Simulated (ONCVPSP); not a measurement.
# What one change does to a pseudopotential (astatine (At), ONCV)

At (Z = 85), optimised norm-conserving Vanderbilt (ONCV), made with ONCVPSP 4.0.1 (PBE, scalar-relativistic). Core [Xe] 4f14 5d10, reference 6s2 6p4.5 (charge +0.5). Waves: 6s: rc 1.85 bohr, ncon 4, nbas 7, qcut 2.8 1/bohr, 1 projector; 6p: rc 1.65 bohr, ncon 3, nbas 6, qcut 4.2 1/bohr, 2 projectors, debl 2.9 Ha. Local part: polynomial inside 1.35 bohr (lpopt 5, dvloc0 2 Ha). Core correction: polynomial model core, fcfact 0.65.

Change: local potential polynomial inside 1.35 bohr (lpopt 5, dvloc0 5 Ha).

Cutoffs: the cutoffs (Ha) at which the residual kinetic energy of the hardest occupied pseudo-wave falls to 1 and 0.1 mHa per electron; they do not see the model core or the augmentation charge, which bear on the density cutoff. Errors are all-electron minus pseudo energies relative to the spin-unpolarised reference configuration.

Q: Predict the effect on cutoff, ghosts and configuration errors.

A: The potential gets neither clearly harder nor softer (37 Ha and 70 Ha → 37 Ha and 70 Ha); both files keep a bound ghost (p, s); the lowest positive-energy flag moves from p at 13.5 eV to none; of the 4 tests that both files solve, the error grows in 2 and shrinks in 1 by more than 15 % and 0.3 meV (median size 11.2 → 12.9 meV); the range in which the p phases agree widens (upper end 0.1 → at the end of the scan).

```tsv
quantity	base	changed
cutoff, loose	37 Ha	37 Ha
cutoff, tight	70 Ha	70 Ha
bound ghosts	s, p	s, p
GHOST(+) flags under 300 eV	p at 13.5 eV	none
error for 6s2 6p5, meV [ΔE -4.27 eV]	+3.1	+2.5
error for 6s2 6p4, meV [ΔE 6.22 eV]	-5.9	-6.7
error for 6s2 6p3, meV [ΔE 24.92 eV]	-36	-45
error for 6s1 6p6, meV [ΔE 8.60 eV]	-16	-19
s: phases at 1.88 bohr within 0.05 rad from the reference energy up to (Ha; the scan ends near 5)	1.8	2.6
p: phases at 1.67 bohr within 0.05 rad from the reference energy up to (Ha; the scan ends near 5)	0.1	to the end of the scan
rms error of d²Exc/dni dnj with the model core, mHa	0.12	0.12
```

 A true bound ghost makes a file unfit for plane-wave use even where its test errors are small: the radial tests pick states by their node count and pass the ghost by.

Of two timed runs behind this, the shorter took 2.3 s of wall time and the longer 2.4 s, on one thread (processor not recorded).
